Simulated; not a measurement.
Species: the plutonium ion Pu13+. Configuration: [Hg] 6p1.

Method: scalar-relativistic Kohn-Sham, BLYP, spin-polarised, spherical densities, finite nucleus; open shells are filled with parallel spins first (spin-orbit coupling, left out, can overturn this in heavy ions); Fermi nuclear charge, rms radius 5.8948 fm; computed with a radial shooting solver on a logarithmic mesh with Libxc functionals.

Energy parts (Ry):
| part | energy |
|---|---|
| total | -59014.3342 |
| kinetic | 69956.2756 |
| electron-nucleus | -148551.3260 |
| Hartree | 20547.5262 |
| exchange-correlation | -966.8101 |

Orbitals (lengths in bohr, moments of r in powers of bohr):
| orbital | occ. | eigenvalue (Ry) | <1/r> |
|---|---|---|---|
| 1s up | 1 | -8996.920 | 127.4 |
| 1s down | 1 | -8996.914 | 127.4 |
| 2s up | 1 | -1709.706 | 30.06 |
| 2s down | 1 | -1709.703 | 30.06 |
| 2p up | 3 | -1413.601 | 24.83 |
| 2p down | 3 | -1413.597 | 24.83 |
| 3s up | 1 | -447.0281 | 11.06 |
| 3s down | 1 | -447.0245 | 11.06 |
| 3p up | 3 | -365.2129 | 9.599 |
| 3p down | 3 | -365.2089 | 9.599 |
| 3d up | 5 | -296.2945 | 8.883 |
| 3d down | 5 | -296.2907 | 8.883 |
| 4s up | 1 | -127.3884 | 4.840 |
| 4s down | 1 | -127.3826 | 4.840 |
| 4p up | 3 | -100.6436 | 4.238 |
| 4p down | 3 | -100.6375 | 4.238 |
| 4d up | 5 | -74.46435 | 3.830 |
| 4d down | 5 | -74.45777 | 3.830 |
| 4f up | 7 | -47.04514 | 3.492 |
| 4f down | 7 | -47.03842 | 3.492 |
| 5s up | 1 | -40.79091 | 2.220 |
| 5s down | 1 | -40.77615 | 2.220 |
| 5p up | 3 | -32.26620 | 1.925 |
| 5p down | 3 | -32.25018 | 1.926 |
| 5d up | 5 | -23.37195 | 1.642 |
| 5d down | 5 | -23.34743 | 1.644 |
| 6s up | 1 | -17.47824 | 1.094 |
| 6s down | 1 | -17.38041 | 1.098 |
| 6p up | 1 | -14.65094 | 0.9582 |
| 6p down | 0 | -14.54104 | 0.9587 |

The highest occupied level is 6p up at -199.34 eV. The spin density at the nucleus is -23.00 e/bohr^3 (1s -3.14, 2s 1.04, 3s 1.13, 4s 0.59, 5s 0.33, 6s -22.95). Summed over all electrons, <r^2> = 21.76 bohr^2, which gives a Langevin (diamagnetic) susceptibility term of -17.2 x 10^-6 cm^3/mol. For comparison, the ionisation energy in NIST's Atomic Spectra Database is 219 eV (theoretical). In exact Kohn-Sham theory the highest level is minus the ionisation energy; the functional's error, spin-orbit coupling or QED terms that a run lacks, the filling of open shells and the uncertainty of a tabulated value can all part the two. The density falls to 0.001 e/bohr^3 at r = 2.46 bohr.

The run behind this took 0.3 s (wall time) on one thread (processor not recorded).
